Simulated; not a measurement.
Reactions of CH₈Si₂Te, SMILES `[SiH3]C[Te][SiH3]`.

Computed with an electronic-structure code on PBE0-D4/def2-TZVP structures; ΔE is electronic, products minus reactants. CCSD(T)/CBS is the MP2 limit (def2-TZVPP, def2-QZVPP) plus CCSD(T) − MP2 in def2-TZVPP, frozen cores. This one scheme is used for every species. Double bonds are as drawn, so ΔE can hold a change between cis and trans. No spin–orbit coupling; open shells (•) take unrestricted orbitals. Elements past krypton have def2 core potentials. For Se, Te outer-core shells are correlated without core-valence functions, which leaves a few kJ/mol of doubt a bond. Scalar relativity is left out up to krypton. Each species was taken in one conformer, which may not be the lowest.

(1) Order these by ΔE at CCSD(T)/CBS, lowest first. (Estimate.)
A. `[SiH3]C[Te][SiH3]` + `C#C/C=C/C` → `C#C/C=C\[SiH3]` + `CC[Te][SiH3]`
B. `[SiH3]C[Te][SiH3]` + `N=CCO` → `N=C[Te][SiH3]` + `OCC[SiH3]`
C. `[SiH3]C[Te][SiH3]` → `[SiH3][SiH2]C[TeH]`
D. `[SiH3]C[Te][SiH3]` + `C[SiH2][Se]C` → `C[SiH2][Te][SiH3]` + `C[Se]C[SiH3]`
E. `[SiH3]C[Te][SiH3]` + `C=N` → `N=C[Te][SiH3]` + `C[SiH3]`
F. `[SiH3]C[Te][SiH3]` → `[CH2][SiH3]`• + `[SiH3][Te]`•
G. `[SiH3]C[Te][SiH3]` + H₂ → `[SiH3][TeH]` + `C[SiH3]`
H. `[SiH3]C[Te][SiH3]` + `CC(C)(O)Cl` → `CC(O)([SiH3])Cl` + `CC[Te][SiH3]`

Largest T1 diagnostic: 0.014, for `N=C[Te][SiH3]`.

Results:

(1) G (-49.7 kJ/mol), E (-11.9 kJ/mol), D (+5.8 kJ/mol), A (+17.2 kJ/mol), B (+28.7 kJ/mol), H (+43.8 kJ/mol), C (+55.0 kJ/mol), F (+262.9 kJ/mol).

Wall-clock times of runs on species here (2 to 12 atoms): PBE0-D4/def2-TZVPP single point (19 runs), 0.05 to 11 s each; PBE0-D4/def2-TZVP relaxation (19 runs), 0.15 to 82 s each; MP2/def2-QZVPP single point (15 runs), 8 to 52 s each; PBE0-D4/def2-TZVP vibrational analysis (16 runs), 0.15 s to 5.2 min each. They ran on 2 to 4 threads of various AMD EPYC, Arm Neoverse and Intel Xeon processors (where recorded). Some hosts were shared with other jobs. The program was a development build.
